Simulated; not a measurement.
Charge is removed step by step from the 5p level of W+, starting from [Xe] 4f14 5d4 6s1. All-electron calculation, scalar-relativistic Kohn-Sham, PBE, spin-unpolarised, spherical densities, point nucleus. Program: a radial shooting solver on a logarithmic mesh with Libxc functionals. At the starting occupation the eigenvalue is -50.716 eV. Estimate the energy to remove one whole electron from this level, the eigenvalue at the end, and how far E(n) bends from a straight line.

Answer. Delta-SCF 57.223 eV; final eigenvalue -64.123 eV; the deviation from the straight line is -1.677 eV at 0.5 electron removed, the largest on the grid computed. Slater's transition state (half an electron removed) gives 57.205 eV. Integrating minus the eigenvalue over the occupation (Janak's theorem) gives 57.277 eV. In this scalar-relativistic scheme the density is built from large components alone, so the theorem holds only approximately. The mean slope of the eigenvalue, de/dn, is 13.4 eV per electron.

Cost: 9 timed runs behind this took 0.16 to 0.17 s of wall time each (median 0.16 s), on one thread (processor not recorded).
